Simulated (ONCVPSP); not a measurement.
# What one change does to a pseudopotential (thorium, ONCV)

ONCVPSP 4.0.1 input, shortened (lines: element, Z, core and valence counts, functional; n l f; lmax; l rc ep ncon nbas qcut; lloc lpopt rc5 dvloc0; l nproj debl; icmod fcfact rcfact), LDA (Perdew-Wang 92), scalar-relativistic:

```
  Th 90.00   13    4  -001012      upf
    1    0    2.00
    2    0    2.00
    2    1    6.00
    3    0    2.00
    3    1    6.00
    3    2   10.00
    4    0    2.00
    4    1    6.00
    4    2   10.00
    4    3   14.00
    5    0    2.00
    5    1    6.00
    5    2   10.00
    6    0    2.00
    6    1    6.00
    6    2    2.00
    7    0    1.00
    3
    0    2.50    0.00    3    7    4.80
    1    1.75    0.00    4    9    3.80
    2    3.80    0.00    4    8    3.60
    3    3.65    0.23    4    8    3.50
    4    3    1.75   -1.00
    0    2    2.40
    1    1    3.60
    2    2    0.80
    3    2    2.80
    0    0.00    0.00
```

In the f channel the program set the typed energies aside and used -0.369, 2.431 Ha.

Change: f: debl 0.15. In the f channel the program set the typed energies aside and used -0.369, 0.250 Ha.

Cutoffs: the cutoffs (Ha) at which the residual kinetic energy of the hardest occupied pseudo-wave falls to 1 and 0.1 mHa per electron; they do not see the model core or the augmentation charge, which bear on the density cutoff. Errors are all-electron minus pseudo energies relative to the spin-unpolarised reference configuration.

**Question.** What does the change do?

**Answer.** The potential gets neither clearly harder nor softer (54 Ha and 87 Ha → 54 Ha and 87 Ha); the errors of the 4 common tests hardly move; the range in which the f phases agree widens (upper end -0.3 → 1.3); neither file shows a bound ghost.

| quantity | base | changed |
| --- | --- | --- |
| cutoff, loose | 54 Ha | 54 Ha |
| cutoff, tight | 87 Ha | 87 Ha |
| bound ghosts | none | none |
| GHOST(+) flags under 300 eV | s at 37.7 eV, f at 62.6 eV | s at 37.7 eV |
| error for 6s2 6p6 6d2 7s2, meV [ΔE -7.09 eV] | +1.2 | +1.2 |
| error for 6s2 6p6 6d2 7s0, meV [ΔE 12.47 eV] | -5.3 | -5.3 |
| error for 6s2 6p6 6d1 7s0, meV [ΔE 31.50 eV] | +1.6 | +1.6 |
| error for 5f1 6s2 6p6 6d2 7s0, meV [ΔE 1.10 eV] | +825 | +835 |
| s: phases at 2.55 bohr within 0.05 rad from the reference energy up to (Ha; the scan ends near 5) | 1.3 | 1.3 |
| p: phases at 1.78 bohr within 0.05 rad from the reference energy up to (Ha; the scan ends near 5) | 0.2 | 0.2 |
| d: phases at 3.85 bohr within 0.05 rad from the reference energy up to (Ha; the scan ends near 5) | 2.3 | 2.3 |
| f: phases at 3.71 bohr within 0.05 rad from the reference energy up to (Ha; the scan ends near 5) | -0.3 | 1.3 |

Base: These tests converged, but a pseudo level misses the all-electron one widely, so the file describes the atom poorly there or has found another state: 5f1 6s2 6p6 6d2 7s0: 5f by 1.6 eV. Changed file: These tests converged, but a pseudo level misses the all-electron one widely, so the file describes the atom poorly there or has found another state: 5f1 6s2 6p6 6d2 7s0: 5f by 1.6 eV.

Of two timed runs behind this, the shorter needed 10 s of wall time and the longer 11 s, on one thread (processor not recorded).
